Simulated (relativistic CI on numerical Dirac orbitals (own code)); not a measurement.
Radial Dirac CI calculation of Pr⁵²⁺.

Command:

```sh
python run_levels.py task.json out
```

Input:

```
atom Pr  Z=59  charge=52  electrons=7
nucleus A=141  rms_radius_fm=4.8919
hamiltonian dirac-coulomb  breit=on  qed=on  c_scale=10
orbitals kli  potential=per-configuration
slater_scale 1
correlation none
mixing on
grid step=0.0125 r_max=2.5
scf mixing=0.4 start=green max_iterations=150 tolerance=2e-08 node_fill=0.05
configurations
  [He] 2s2 2p3
  [He] 2s 2p4
end
```

Output:

```
SCF 1: [He] 2s2 2p3
 iter      energy (Ha)   residual   last orbital (Ha)
    1     -5400.010813   2.46e+00   -422.37648
    2     -5403.328128   1.47e+00   -401.37543
    3     -5405.154507   1.99e-02   -371.37897
    4     -5405.155140   2.33e-03   -371.54406
    5     -5405.155139   2.80e-05   -371.49755
    6     -5405.155139   4.37e-06   -371.49732
    7     -5405.155139   4.82e-08   -371.49730
    8     -5405.155139   3.10e-09   -371.49729
SCF 2: [He] 2s 2p4
 iter      energy (Ha)   residual   last orbital (Ha)
    1     -5391.080977   2.53e+00   -422.37648
    2     -5394.750295   1.51e+00   -400.74948
    3     -5396.765997   2.03e-02   -369.97145
    4     -5396.766758   2.92e-03   -370.12726
    5     -5396.766759   3.49e-05   -370.06955
    6     -5396.766759   4.75e-06   -370.06938
    7     -5396.766759   6.05e-08   -370.06938
    8     -5396.766759   4.05e-09   -370.06938
orbital energies (Ha): 1s -1632.9055  2s -379.2106  2p1/2 -371.6706  2p3/2 -371.4973
configuration averages (Ha): Dirac-Coulomb, Breit, QED
  2s2 2p3                      -5405.155139    0.044188    2.784899
  2s 2p4                       -5396.766759    0.045202    2.656218
levels: no., configuration, term, J, E (cm-1), weight
   1 2s2 2p3                4S*  3/2              0.0  1.00
   2 2s2 2p3                2D*  3/2         384421.6  0.99
   3 2s2 2p3                2D*  5/2         387041.8  1.00
   4 2s2 2p3                2P*  1/2         645132.0  1.00
   5 2s2 2p3                2P*  3/2         649047.5  0.99
   6 2s 2p4                 4P   5/2        1688802.5  1.00
   7 2s 2p4                 4P   3/2        1710381.2  1.00
   8 2s 2p4                 4P   1/2        1722244.3  1.00
   9 2s 2p4                 2D   3/2        2328501.1  1.00
  10 2s 2p4                 2D   5/2        2329250.4  1.00
  11 2s 2p4                 2S   1/2        2712215.8  0.97
  12 2s 2p4                 2P   3/2        2803394.8  1.00
  13 2s 2p4                 2P   1/2        2831770.0  0.97
lowest total energy -5404.090817 Ha
end: converged
```

Against the reference input this run has: speed of light × 10. The reference run ends at -5667.517132 Ha with Breit and QED terms. With a changed speed of light or nuclear radius the levels are not those of the real ion, and the QED model is not rescaled.

Run time about 0.048 s of CPU on one thread of Neoverse-V1 (shared host).
